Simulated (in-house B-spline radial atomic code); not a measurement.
# Binding energies in Cf²⁺

NIST's tabulated ground configuration is [Rn] 5f10; each binding energy is the energy of the ion with one electron taken from that subshell, relaxed, less that of the parent. Level of theory: Dirac-Hartree-Fock, average of configuration, Fermi nucleus of rms radius 5.84348 fm; calculated with an all-electron radial atomic-structure program (B-spline basis). Energies include first-order Breit, QED and recoil terms.

```
subshell  X-ray name  binding energy (eV)   -ε (eV)  relaxation (eV)
      1s           K               134955  135989.2            112.7
      2s          L1                26039   26240.0             68.3
   2p1/2          L2              25127.4   25335.8             74.6
   2p3/2          L3              19925.1   20064.5             67.2
      3s          M1               6787.8    6856.7             40.1
   3p1/2          M2               6373.7    6443.8             41.9
   3p3/2          M3               5145.5    5197.8             37.8
   3d3/2          M4               4505.5    4557.8             41.7
      4s          N1               1840.3    1867.9             20.2
   4p1/2          N2               1649.4    1676.7             20.5
   4p3/2          N3               1316.3    1337.7             18.3
   4d3/2          N4               1015.4    1035.9             18.7
   4d5/2          N5                955.6     974.7             18.1
      5s          O1                441.1     452.1              9.2
   5p1/2          O2                361.8     372.2              8.8
   5p3/2          O3                278.8     286.9              7.5
   5d3/2          O4                160.6     167.4              6.5
   5d5/2          O5                148.1     154.3              6.1
      6s          P1                78.99     81.25             1.90
   6p1/2          P2                53.61     55.45             1.58
   6p3/2          P3                39.96     41.01             0.97
      5f           -                 21.8     24.88             3.21
```

Relaxation = -ε minus the binding energy without Breit, QED and recoil terms.

Emission lines follow as differences of binding energies, with λ = 12398.42 eV·Å / E:

| line | holes | energy (eV) | wavelength (Å) |
| --- | --- | --- | --- |
| K-L3 | 1s → 2p3/2 | 115029.7 | 0.10778 |
| K-L2 | 1s → 2p1/2 | 109827.4 | 0.11289 |
| K-M3 | 1s → 3p3/2 | 129809.3 | 0.095513 |
| L2-M4 | 2p1/2 → 3d3/2 | 20621.9 | 0.60123 |
| L1-M3 | 2s → 3p3/2 | 20893.5 | 0.59341 |
| L3-M1 | 2p3/2 → 3s | 13137.3 | 0.94376 |
| L2-N4 | 2p1/2 → 4d3/2 | 24112.0 | 0.5142 |

What screening constant σ does Moseley's law, E = (3/4)·13.6057 eV·(Z - σ)², need for K-L3?

σ = -8.17.

Moseley's non-relativistic formula needs a falling, then negative, screening constant for heavy elements, because relativity binds the 1s electron more strongly than the formula allows.

What does it cost to remove both a 4s and a 4d3/2 electron?

2894.7 eV, which is 39.02 eV more than the two single binding energies together.

What does it cost to remove both a 3p3/2 and a 6p1/2 electron?

5213.9 eV, which is 14.77 eV more than the two single binding energies together.

What does it cost to remove both a 4d5/2 and a 5p3/2 electron?

1257.4 eV, which is 23.05 eV more than the two single binding energies together.

Run times: 37 timed runs behind this took 1.7 to 3.3 s of wall time each (median 1.9 s), on one thread (processor not recorded).
